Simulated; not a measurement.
Results of a calculation; reference values are marked as such.
Exchange energies: the exact (Fock) value of the Kohn-Sham orbitals and density-functional approximations, as 100 (|E| - |E exact|)/|E exact|, negative where the magnitude is too small. Species: Cr+ [Ar] 3d5; Re [Xe] 4f14 5d5 6s2; Yb2+ [Xe] 4f14; Au [Xe] 4f14 5d10 6s1; Sc3+ [Ar]. Level of theory: non-relativistic Kohn-Sham, exchange-only B88, spin-polarised, spherical densities, point nucleus (a radial shooting solver on a logarithmic mesh with Libxc functionals). Every spin shell is full or empty, so the densities are truly spherical. Functionals are evaluated on that one density, not self-consistently.

| functional | Cr+ | Re | Yb2+ | Au | Sc3+ |
|---|---|---|---|---|---|
| exact (hartree) | -47.5035 | -309.874 | -275.542 | -338.019 | -37.2988 |
| LDA | -6.52 | -3.81 | -3.80 | -3.78 | -7.35 |
| B88 | +0.26 | +0.18 | +0.34 | +0.11 | -0.02 |
| PBE | -0.26 | -0.23 | -0.09 | -0.30 | -0.56 |
| revPBE | +0.03 | -0.14 | +0.01 | -0.22 | -0.21 |
| RPBE | +0.14 | -0.11 | +0.05 | -0.18 | -0.09 |
| WC | -1.04 | -0.53 | -0.40 | -0.58 | -1.46 |
| AM05 | -5.82 | -3.60 | -3.58 | -3.58 | -6.51 |
| revTPSS | -0.44 | -0.80 | -0.66 | -0.86 | -0.58 |
| SCAN | +0.42 | +0.15 | +0.29 | +0.09 | +0.30 |
| r2SCAN | +0.16 | -0.09 | +0.05 | -0.15 | 0.00 |

Cost: 5 timed runs behind this needed 0.19 to 0.42 s of wall time each (median 0.41 s), on one thread (processor not recorded).
